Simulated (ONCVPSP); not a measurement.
## Pseudopotential generation for fermium (Fm): ONCV, LDA (Perdew-Zunger), scalar-relativistic.

ONCVPSP 4.0.1 input, shortened (lines: element, Z, core and valence counts, functional; n l f; lmax; l rc ep ncon nbas qcut; lloc lpopt rc5 dvloc0; l nproj debl; icmod fcfact rcfact), LDA (Perdew-Zunger), scalar-relativistic:

```
  Fm 100.00   14    3        3      upf
    1    0    2.00
    2    0    2.00
    2    1    6.00
    3    0    2.00
    3    1    6.00
    3    2   10.00
    4    0    2.00
    4    1    6.00
    4    2   10.00
    4    3   14.00
    5    0    2.00
    5    1    6.00
    5    2   10.00
    6    0    2.00
    5    3   12.00
    6    1    6.00
    7    0    2.00
    3
    0    3.40    0.00    3    6    2.00
    1    2.70    0.00    4    7    4.30
    2    3.45    0.17    4    8    2.60
    3    1.00    0.00    4    8   12.20
    4    5    0.75    4.00
    0    2    0.70
    1    2    0.60
    2    2    3.80
    3    2    1.80
    1    0.50    0.00
```

In the p channel the program set the typed energies aside and used -0.923, 0.250 Ha. In the d channel the program set the typed energies aside and used -0.025, 3.775 Ha.

All-electron outer shells of the reference configuration (LDA (Perdew-Zunger), scalar-relativistic, ld1.x):

| shell | level (eV) | outermost node (bohr) | outermost maximum (bohr) |
| --- | --- | --- | --- |
| 6p | -25.13 | 0.76 | 1.39 |
| 5f | -5.13 | 0.37 | 0.82 |
| 7s | -4.26 | 1.50 | 3.14 |

Task: Estimate the cutoffs (Ha) at which the residual kinetic energy of the hardest occupied pseudo-wave falls to 1 and 0.1 mHa per electron.

Result: 100 Ha and 253 Ha.

Task: Does the potential have ghost states?

Result: Ghosts flagged at negative energy: s at -938.3 eV, s at -253.6 eV, p at -349.2 eV, d at -187.7 eV; GHOST(+) flagged for s at 38.8 eV, d at 166.7 eV. A true bound ghost makes a file unfit for plane-wave use.

Task: Which valence shell sets the plane-wave cutoff?

Result: 5f: 100 Ha for 1 mHa per electron, against 7 Ha for 6p.

Task: Tests: 5f12 6p6 7s1; 5f12 6p6 7s0; 5f11 6p6 7s0; 5f12 6p6 6d1 7s1. Which has the largest error in its energy relative to the reference configuration, and how large is it?

Result: 5f12 6p6 7s0, with -59 meV (all-electron minus pseudo) on +19.91 eV.

Timing: the ONCVPSP run behind this took 7.7 s of wall time on one thread (processor not recorded).
